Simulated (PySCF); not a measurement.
C4H14GaN: core ionisation energies

Compound: Ga(NH2tBu)H3, C4H14GaN.
Z-matrix (Å and degrees, PBE0-D3(BJ)/def2-SVP geometry), rows numbered from 1:
```
Ga
N   1  2.1478
C   2  1.4888  1  124.18
C   3  1.5290  2  109.05  1   178.89
C   3  1.5245  2  108.14  1   -61.16
C   3  1.5244  2  108.21  1    58.89
H   2  1.0222  1  103.71  3   125.13
H   2  1.0221  1  103.86  3  -125.19
H   4  1.1021  3  111.18  2   -60.18
H   4  1.1001  3  110.73  2  -179.78
H   4  1.1020  3  111.19  2    60.57
H   5  1.1020  3  111.13  2   -60.08
H   5  1.0989  3  111.12  2    60.07
H   5  1.0994  3  110.08  2  -179.41
H   6  1.0990  3  111.15  2   -59.86
H   6  1.1018  3  111.18  2    60.26
H   6  1.0995  3  110.06  2   179.67
H   1  1.5881  2   94.62  3   177.68
H   1  1.5820  2  101.86  3    58.68
H   1  1.5823  2  101.64  3   -63.52
```

Theory: delta-SCF UKS SCAN, pcX-2 on the ionised atom, pcseg-1 elsewhere, spin-free X2C (PySCF). Binding energies are ΔSCF values: E(core-ionised, relaxed orbitals) − E(ground state) at a fixed geometry, referred to the vacuum level.

Q: What binding energy does each computed site have?

A: 
| atom(s) | environment | level | binding energy (eV) | above the level's lowest (eV) | count |
| --- | --- | --- | --- | --- | --- |
| C4/C5/C6 | carbon bonded to C and 3 H | C 1s | 291.13 | 0.00 | 3 |
| C3 | carbon bonded to 3 C and N | C 1s | 292.21 | +1.08 | 1 |
| N2 | nitrogen bonded to C, Ga and 2 H | N 1s | 406.27 | 0.00 | 1 |

Lowest listed C 1s: C4/C5/C6, bonded to C and 3 H. Highest, 1.08 eV above it: C3, bonded to N and 3 C.

Q: Which photon energy gives electrons from C 1s of C4/C5/C6 a kinetic energy of 100 eV, and what is their de Broglie wavelength?

A: hν = 291.13 + 100 = 391.13 eV, recoil neglected; λ = 12.264 Å/√(E/eV) = 1.23 Å.

One atom of each set of topologically equivalent atoms was ionised and stands for the set; in this conformer not all members are related by symmetry, and their own values weren't computed. No level of gallium is listed. Geometry: PBE0-D3(BJ)/def2-SVP; no solvent, vibrations or thermal averaging.

The PySCF run behind this (20 atoms in its input) needed 1.9 min of wall time on one thread of Intel Xeon at 2.5 GHz, with a peak memory of 0.86 GiB. The host was shared with other jobs, which can slow a run.
